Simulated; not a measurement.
Reactions of CH5NSeSi (`N[SiH2]C=[Se]`).

Calculated with an electronic-structure code (gas phase, PBE0-D4/def2-TZVP geometries, no zero-point term in ΔE). CCSD(T)/CBS adds triple-zeta CCSD(T) − MP2 to the extrapolated MP2 energy (def2 sets, frozen cores). This one scheme is used for every species. Functionals use def2-TZVPP. Elements past krypton have def2 core potentials. For Se, Sn outer-core shells are correlated without core-valence functions, which leaves a few kJ/mol of doubt a bond. Scalar relativity is left out up to krypton. Each species was taken in one conformer, which may not be the lowest.

| reaction | PBE0-D4 (eV) | ωB97M-V (eV) | MP2/CBS(def2) (eV) |
| --- | --- | --- | --- |
| `N[SiH2]C=[Se]` + `CBO` → `CBOC=[Se]` + `N[SiH3]` | 0.55 | 0.57 | 0.67 |
| `N[SiH2]C=[Se]` + `N[Si](O)(O)O` → `N[SiH2]O[Si](N)(O)O` + `C=[Se]` | -1.16 | -1.25 | -1.20 |
| `N[SiH2]C=[Se]` + `SS` → `N[SiH2]SS` + `C=[Se]` | -0.65 | -0.64 | -0.67 |
| `N[SiH2]C=[Se]` + `NCN` → `NCN[SiH2]N` + `C=[Se]` | -0.49 | -0.56 | -0.54 |
| `N[SiH2]C=[Se]` + `OCBCl` → `[SiH3]C=[Se]` + `NB(Cl)CO` | -0.82 | -0.82 | -0.78 |
| `N[SiH2]C=[Se]` + `C#[C][SnH3]` → `N[SiH2][SnH3]` + `C#CC=[Se]` | -0.17 | 0.08 | 0.07 |
| `N[SiH2]C=[Se]` + CH₃NH₂ → `CN[SiH2]N` + `C=[Se]` | -0.49 | -0.56 | -0.53 |
| `N[SiH2]C=[Se]` + NH₃ → `NC=[Se]` + `N[SiH3]` | -0.30 | -0.23 | -0.07 |
| `N[SiH2]C=[Se]` + `N[SiH](N)Cl` → `N[SiH2]N[SiH](N)Cl` + `C=[Se]` | -0.63 | -0.69 | -0.66 |
| `N[SiH2]C=[Se]` + `OCO` → `N[SiH2]OCO` + `C=[Se]` | -0.86 | -0.98 | -0.94 |

(1) Give the CCSD(T)/CBS values in the same order. (Best estimate.)

Largest T1 diagnostic: 0.017, for `NC=[Se]`.

Results:

(1) The calculation gave: 0.65, -1.23, -0.64, -0.54, -0.79, 0.09, -0.54, -0.06, -0.67, -0.96 eV.

Wall times of runs on species here (4 to 15 atoms): PBE0-D4/def2-TZVPP single point (25 runs), 0.46 to 5.5 s each on 2 to 4 threads, plus one NVIDIA H100 GPU for 2 of the runs; PBE0-D4/def2-TZVP vibrational analysis (17 runs), 7.5 s to 3.2 min each on 2 to 4 threads. They ran on various AMD EPYC, Arm Neoverse and Intel Xeon processors (where recorded). Some hosts and some GPUs were shared with other jobs. The program was a development build.
